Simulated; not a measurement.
CH6O2SiSn, SMILES `O=C[SiH2][SnH2][OH]`, 11 atoms. The species carries charge 0 and has multiplicity 1. Correlated methods include outer-core shells of Sn, which these sets cover unevenly. Sn takes the def2 core potential. All runs use 4 threads of an Arm Neoverse V2 on a shared host. Correlated methods freeze the cores.

Q: How many basis functions does each run have, and how long does it take? RKS HSE06 (plane-wave form)-D4/def2-TZVPP energy; RKS PBE0-D4/def2-TZVP relaxation (25 steps); RKS PBE0-D4/def2-TZVP frequencies; direct RPA on PBE orbitals/def2-TZVPP energy; RKS ωB97X-V/def2-TZVPP energy; RKS PBE0-D4/def2-SVP energy; RHF-CCSD(T)/def2-SVP energy; RKS ωB97M-V/def2-SVP energy; RKS PBE0-D4/def2-QZVPP energy; RKS BLYP-D4/def2-TZVPP energy; RKS ωB97M-V/def2-QZVPP energy; RHF-CCSD(T)/def2-TZVPP energy. (An estimate is asked.)

A: Computed: Other jobs shared the machine, so times are rough.

| level | job | functions | wall time | peak host memory (GiB) |
| --- | --- | --- | --- | --- |
| RKS PBE0-D4/def2-SVP | energy | 116 | 1.3 s | 0.57 |
| RKS BLYP-D4/def2-TZVPP | energy | 269 | 2.1 s | 0.38 |
| RKS HSE06 (plane-wave form)-D4/def2-TZVPP | energy | 269 | 3.2 s | 0.83 |
| RKS ωB97M-V/def2-SVP | energy | 116 | 6 s | 0.57 |
| RKS ωB97X-V/def2-TZVPP | energy | 269 | 7.5 s | 0.96 |
| RKS PBE0-D4/def2-QZVPP | energy | 503 | 8.5 s | 2 |
| RHF-CCSD(T)/def2-SVP | energy | 116 | 9 s | 0.69 |
| direct RPA on PBE orbitals/def2-TZVPP | energy | 269 | 9 s | 0.78 |
| RKS ωB97M-V/def2-QZVPP | energy | 503 | 19 s | 2.4 |
| RKS PBE0-D4/def2-TZVP | relaxation (25 steps) | 216 | 84 s | 0.66 |
| RKS PBE0-D4/def2-TZVP | frequencies | 216 | 2.8 min | 0.65 |
| RHF-CCSD(T)/def2-TZVPP | energy | 269 | 4.6 min | 7.5 |
